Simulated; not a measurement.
Reaction (cleavage of the B–Ga bond): `C[B]([SiH3])[GaH2]` + NH₃ → `CB(N)[SiH3]` + `[GaH3]`

Program: an electronic-structure code. Geometries: PBE0-D4/def2-TZVP. ΔE: electronic, gas phase. CCSD(T)/CBS is the MP2 limit (def2-TZVPP, def2-QZVPP) plus CCSD(T) − MP2 in def2-TZVPP, frozen cores. This one scheme is used for every species. DFT in def2-TZVPP. B3LYP here is the variant with VWN-RPA as its local correlation; programs differ in this. For Ga outer-core shells are correlated without core-valence functions, which leaves a few kJ/mol of doubt a bond. Scalar relativity is left out up to krypton. One conformer a species, not always the lowest.

| level | ΔE (kJ/mol) | difference from CCSD(T)/CBS |
| --- | --- | --- |
| r2SCAN-D4 | -147.2 | -5.0 |
| ωB97X-V | -152.7 | -10.5 |
| B3LYP | -153.9 | -11.7 |
| LC-ωPBE | -153.6 | -11.4 |
| HF/def2-SVP | -175.6 | -33.4 |
| MP2/def2-TZVPP | -152.4 | -10.2 |
| HF/def2-QZVPP | -163.3 | -21.1 |
| MP2/def2-QZVPP | -149.2 | -7.0 |
| SCS-MP2/def2-QZVPP | -151.4 | -9.2 |
| MP2/CBS(def2) | -146.3 | -4.1 |
| CCSD(T)/CBS | -142.2 | 0 |

Largest T1 diagnostic among the species: 0.014.

From r2SCAN to r2SCAN0 (25 % exact exchange), in def2-TZVPP and without D4, ΔE moves by −3.4 kJ/mol. In def2-TZVPP, CCSD(T) changes the Hartree–Fock value by +14.1 kJ/mol (the triples alone add +0.6 kJ/mol) and MP2 changes it by +10.0 kJ/mol. The D4 term adds +3.8 kJ/mol with B3LYP and +2.2 kJ/mol with PBE0; it sums over pairs of atoms, weighted by their polarisabilities, and B3LYP, whose exchange is more repulsive, gets the larger term.

CCSD(T)/CBS has its own doubt, a few kJ/mol and more with outer-core shells, so smaller differences from it don't rank the levels.

Wall times of runs on species here (4 to 12 atoms): PBE0-D4/def2-TZVPP single point (4 runs), 0.46 to 5 s each; r2SCAN-D4/def2-TZVPP single point (4 runs), 1.3 to 9 s each; PBE0-D4/def2-TZVP relaxation (4 runs), 2.3 s to 1.9 min each; CCSD(T)/def2-TZVPP single point (4 runs), 1.6 s to 12 min each. They ran on 2 to 4 threads of AMD EPYC 7R13 or Arm Neoverse V1 (where recorded). Some hosts were shared, so the times are rough. The program was a development build.
